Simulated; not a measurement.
Program: an electronic-structure code. Geometries: PBE0-D4/def2-TZVP. ΔE: electronic, gas phase. CCSD(T)/CBS is the MP2 limit (def2-TZVPP, def2-QZVPP) plus CCSD(T) − MP2 in def2-TZVPP, frozen cores. DFT in def2-TZVPP. For Ti outer-core shells are correlated without core-valence functions, which leaves a few kJ/mol of doubt a bond. Scalar relativity is left out up to krypton. One conformer a species, not always the lowest.

Reaction (redistribution): `C[S][Ti]([Cl])([Cl])[Cl]` + `Cl[CH2][ZnH]` → `[Cl][Ti]([Cl])([Cl])[Cl]` + `CS[CH2][ZnH]`

(1) Is it downhill or uphill in electronic energy at CCSD(T)/CBS, and by how much? (An estimate is asked.)

(2) What do these levels give: PBE-QIDH, PBE, PBE0, BHLYP, LC-ωPBE, SCS-MP2/def2-TZVPP? (Estimate.)

Largest T1 diagnostic among the species: 0.026, so the coupled-cluster value is less sure than usual.

## Answers

(1) The program gave: Downhill: ΔE = -15.5 kcal/mol.

(2) The calculation gave: PBE-QIDH -16.2, PBE -16.1, PBE0 -16.7, BHLYP -17.1, LC-ωPBE -17.5, SCS-MP2/def2-TZVPP -15.3 kcal/mol.

From BLYP to BHLYP (50 % exact exchange), in def2-TZVPP and without D4, ΔE moves by −1.3 kcal/mol. In def2-TZVPP, CCSD(T) changes the Hartree–Fock value by +2.2 kcal/mol (the triples alone add +0.8 kcal/mol) and MP2 changes it by +2.4 kcal/mol. Leaving LDA and LC-ωPBE aside and taking each functional with its dispersion term where it has one, the values, not all of them listed here, spread over 2.4 kcal/mol, from B97M-V to BLYP-D4. LDA lies −1.2 kcal/mol from PBE without D4.

Wall times of runs on species here (5 to 10 atoms): BLYP-D4/def2-TZVPP single point (4 runs), 1.3 to 2.8 s each on 2 to 8 threads; PBE0-D4/def2-TZVPP single point (4 runs), 2.5 to 5 s each on 2 to 8 threads; PBE0-D4/def2-TZVP relaxation (4 runs), 14 to 28 s each on 2 to 8 threads; CCSD(T)/def2-TZVPP single point (2 runs), 3.1 to 5.7 min each on 4 to 8 threads. The processor was Arm Neoverse V2 (where recorded). Some hosts were shared, and the program was a development build.
